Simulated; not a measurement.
The numbers below are computed, except where a source is named.
Question: Coulomb parameter of the 3d shell of the vanadium ion V3+ in the model configuration [Ar] 3d1 4p1, as a second difference U = [E(n + 1) + E(n - 1) - 2 E(n)] / (1)^2 with all orbitals relaxed. "Bare": the charge of the atom changes with n. "Screened": the 4p shell takes up the change at fixed total charge, which measures U(3d,3d) + U(4p,4p) - 2 U(3d,4p). Code: a radial shooting solver on a logarithmic mesh with Libxc functionals. Model: scalar-relativistic Kohn-Sham, r2SCAN, spin-unpolarised, spherical densities, finite nucleus; meta-GGA in the generalised Kohn-Sham scheme; Fermi nuclear charge, rms radius 3.6002 fm. Estimate both.

Answer: U(bare) = 17.866 eV, U(screened by 4p) = 4.883 eV, against the Slater integral F0(3d,3d) = 22.571 eV with frozen orbitals.

Run times: 5 timed runs behind this took 0.05 to 0.06 s of wall time each (median 0.06 s), on one thread (processor not recorded).
